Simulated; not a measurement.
The numbers below are computed, except where a source is named.
Bh, 107 electrons, occupied as [Rn] 5f13.5 6d4.5 7s2 7p1 (fractional occupations, a model configuration). Level of theory: Dirac Kohn-Sham, PBE, spin-unpolarised, spherical densities, finite nucleus; open shells fill j = l - 1/2 first; Fermi nuclear charge, rms radius 5.97 fm (estimated from 0.836 A^(1/3) + 0.57 fm) (a radial shooting solver on a logarithmic mesh with Libxc functionals).

Normalised radial functions P(r) = r R(r) (large component), r in bohr:

```
   r/bohr * 7s1/2 (the largest magnitude, 0.695, reaches the edge; | marks zero)
0.0005552                             |*
0.0007769                             |*
 0.001078                             | *
 0.001509                             | *
 0.002112                             | *
 0.002932                             | *
 0.004102                             | *
  0.00574                             | *
 0.008033                             |*
  0.01115                             *
   0.0156                            *|
  0.02184                          *  |
  0.03031                          *  |
  0.04242                            *|
  0.05936                             | *
  0.08306                             |    *
   0.1153                             | *
   0.1613                        *    |
   0.2258                        *    |
   0.3134                             |   *
   0.4386                             |       *
   0.6137                         *   |
   0.8588                *            |
    1.192                          *  |
    1.668                             |                 *
    2.334                             |                          *
    3.241                             |                     *
    4.535                             |          *
    6.346                             |  *
     8.88                             *
    12.33                             *
    17.25                             *
```

7s1/2: eigenvalue -8.422 eV, 6 radial nodes at r = 0.0113, 0.0489, 0.127, 0.274, 0.563, 1.25 bohr, <r> = 2.80 bohr, 90 % of the charge inside 4.10 bohr.

Run time: the run behind this took 0.24 s (wall time) on one thread (processor not recorded).
